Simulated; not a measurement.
Reactions of `CC(C)CB(Cl)Cl`.

Computed with an electronic-structure code on PBE0-D4/def2-TZVP structures; ΔE is electronic, products minus reactants. CBS: MP2 limit from def2 TZ/QZ plus the TZ coupled-cluster correction, frozen cores. This one scheme is used for every species. DFT in def2-TZVPP. Elements past krypton have def2 core potentials. For Br, In, Se, Te outer-core shells are correlated without core-valence functions, which leaves a few kJ/mol of doubt a bond. Scalar relativity is left out up to krypton. One conformer a species, not always the lowest.

| reaction | PBE-D4 (kJ/mol) | LDA (SPW92) (kJ/mol) | ωB97X-V (kJ/mol) | CCSD/CBS(def2) (kJ/mol) |
| --- | --- | --- | --- | --- |
| `CC(C)CB(Cl)Cl` + `N=C=O` → `O=C=NB(Cl)Cl` + `CC(C)C` | -87 | -86 | -86 | -86 |
| `CC(C)CB(Cl)Cl` + CH₃OH → `CC(C)CCO` + `ClBCl` | 39 | 36 | 36 | 37 |
| `CC(C)CB(Cl)Cl` + `OB(O)[TeH]` → `CC(C)[Te]B(O)O` + `CB(Cl)Cl` | -19 | -10 | -12 | -19 |
| `CC(C)CB(Cl)Cl` + `OCC(F)(F)F` → `FC(F)(F)COB(Cl)Cl` + `CC(C)C` | -110 | -113 | -114 | -113 |
| `CC(C)CB(Cl)Cl` + `B[Se]C` → `C[Se]B(Cl)Cl` + `BCC(C)C` | 38 | 41 | 37 | 38 |
| `CC(C)CB(Cl)Cl` + H₂ → `ClBCl` + `CC(C)C` | -8 | -2 | -13 | -16 |
| `CC(C)CB(Cl)Cl` + HBr → `ClB(Cl)Br` + `CC(C)C` | -59 | -52 | -53 | -55 |
| `CC(C)CB(Cl)Cl` + `C[CH](C)[InH2]` → `C[CH](C)[InH][CH](C)C` + `CB(Cl)Cl` | -6 | 7 | 3 | -6 |
| `CC(C)CB(Cl)Cl` + HCl → boron trichloride + `CC(C)C` | -70 | -65 | -65 | -63 |

Question: Give the CCSD(T)/CBS values in the same order. (An estimate is asked.)

Answer: the program gave: -84, 38, -22, -112, 38, -10, -55, -8, -62 kJ/mol.

Largest T1 diagnostic: 0.018, for `N=C=O`.

Wall times of runs on species here (2 to 22 atoms): PBE-D4/def2-TZVPP single point (22 runs), 0.1 to 16 s each on 2 to 4 threads, plus one NVIDIA H100 GPU for 5 of the runs; PBE0-D4/def2-TZVP vibrational analysis (20 runs), 0.15 s to 10 min each on 2 to 4 threads, plus one NVIDIA H100 GPU for 3 of the runs. They ran on various AMD EPYC, Arm Neoverse and Intel Xeon processors (where recorded). Some hosts and some GPUs were shared with other jobs. The program was a development build.
